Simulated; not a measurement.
Values are calculated unless marked as measured or tabulated.
Species: Au IV. Configuration: [Xe] 4f14 5d8 (the NIST ground configuration).

Level of theory: scalar-relativistic Kohn-Sham, BLYP, spin-polarised, spherical densities, point nucleus; open shells are filled with parallel spins first (spin-orbit coupling, left out, can overturn this in heavy ions) (a radial shooting solver on a logarithmic mesh with Libxc functionals).

Energy parts (hartree):
part                       energy
total                 -19010.5450
kinetic                21277.5398
electron-nucleus      -47208.2309
Hartree                 7282.2658
exchange-correlation    -362.1196

Orbitals (lengths in bohr, moments of r in powers of bohr; <r^-3> diverges for s and p1/2; r(90%) holds 90 % of the orbital's charge):
| orbital | occ. | eigenvalue (hartree) | r(90%) | <r^-3> | <r> |
|---|---|---|---|---|---|
| 1s down | 1 | -2970.561 | 0.0308 | - | 0.01686 |
| 1s up | 1 | -2970.561 | 0.0308 | - | 0.01686 |
| 2s up | 1 | -525.2299 | 0.110 | - | 0.07111 |
| 2s down | 1 | -525.2240 | 0.110 | - | 0.07111 |
| 2p up | 3 | -454.1869 | 0.105 | 25500 | 0.06424 |
| 2p down | 3 | -454.1820 | 0.105 | 25500 | 0.06424 |
| 3s up | 1 | -124.9856 | 0.270 | - | 0.1838 |
| 3s down | 1 | -124.9834 | 0.270 | - | 0.1838 |
| 3p up | 3 | -104.3858 | 0.277 | 5832 | 0.1851 |
| 3p down | 3 | -104.3833 | 0.277 | 5832 | 0.1851 |
| 3d up | 5 | -82.40053 | 0.260 | 724.2 | 0.1677 |
| 3d down | 5 | -82.39622 | 0.260 | 724.2 | 0.1677 |
| 4s up | 1 | -28.17152 | 0.583 | - | 0.4070 |
| 4s down | 1 | -28.16560 | 0.583 | - | 0.4070 |
| 4p up | 3 | -21.41800 | 0.629 | 1404 | 0.4336 |
| 4p down | 3 | -21.41247 | 0.629 | 1404 | 0.4336 |
| 4d up | 5 | -13.31751 | 0.684 | 152.4 | 0.4584 |
| 4d down | 5 | -13.31112 | 0.684 | 152.4 | 0.4583 |
| 5s up | 1 | -5.33106 | 1.32 | - | 0.9241 |
| 5s down | 1 | -5.29228 | 1.32 | - | 0.9222 |
| 4f up | 7 | -4.32470 | 0.801 | 29.38 | 0.4987 |
| 4f down | 7 | -4.31572 | 0.799 | 29.43 | 0.4979 |
| 5p up | 3 | -3.53234 | 1.54 | 240.5 | 1.063 |
| 5p down | 3 | -3.48522 | 1.54 | 242.5 | 1.061 |
| 5d up | 5 | -1.51135 | 2.17 | 15.73 | 1.435 |
| 5d down | 3 | -1.46073 | 2.19 | 15.67 | 1.443 |
| 6s up | 0 | -1.24211 | 3.26 | - | 2.277 |
| 6s down | 0 | -1.21352 | 3.30 | - | 2.304 |
| 6p up | 0 | -0.88610 | 3.98 | 31.25 | 2.783 |
| 6p down | 0 | -0.86879 | 4.04 | 29.69 | 2.822 |

The highest occupied level is 5d down at -39.748 eV. For comparison, the ionisation energy in NIST's Atomic Spectra Database is 45 eV (theoretical). In exact Kohn-Sham theory the highest level is minus the ionisation energy, but local and semilocal functionals leave it too shallow, through self-interaction and a potential that decays too fast; potentials with the right tail come closer. Summed over all electrons, <r^2> = 37.69 bohr^2, which gives a Langevin (diamagnetic) susceptibility term of -29.9 x 10^-6 cm^3/mol. Spin moment in Bohr magnetons: 2. The density falls to 0.001 e/bohr^3 at r = 3.30 bohr.

Run on one thread of a shared host, so times are rough (Arm Neoverse V2): 0.3 s of CPU time, 0.3 s wall, 15 iterations on 2546 mesh points.
